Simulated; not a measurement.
Cn, 112 electrons, occupied as [Rn] 5f14 6d10 7s2 (a chosen configuration; the ground configuration is not known). Calculated with a radial shooting solver on a logarithmic mesh with Libxc functionals: scalar-relativistic Kohn-Sham, BLYP, spin-polarised, spherical densities, finite nucleus; Fermi nuclear charge, rms radius 6.07 fm (estimated from 0.836 A^(1/3) + 0.57 fm).

Unscreened Slater integrals over Kohn-Sham orbitals (hartree). They are taken over the spin-up orbitals.

F0(6d,6d): 0.51727
F2(6d,6d): 0.26967
F4(6d,6d): 0.17893
F0(6d,7s): 0.41531
G2(6d,7s): 0.14583
F0(6d,6p): 0.60536
F2(6d,6p): 0.29015
G1(6d,6p): 0.32161
G3(6d,6p): 0.20213
F0(7s,7s): 0.36538
F0(7s,6p): 0.45017
G1(7s,6p): 0.048457
F0(6p,6p): 0.77121
F2(6p,6p): 0.42237

Time and hardware: the calculation behind this needed 0.46 s of wall time on one thread (processor not recorded).
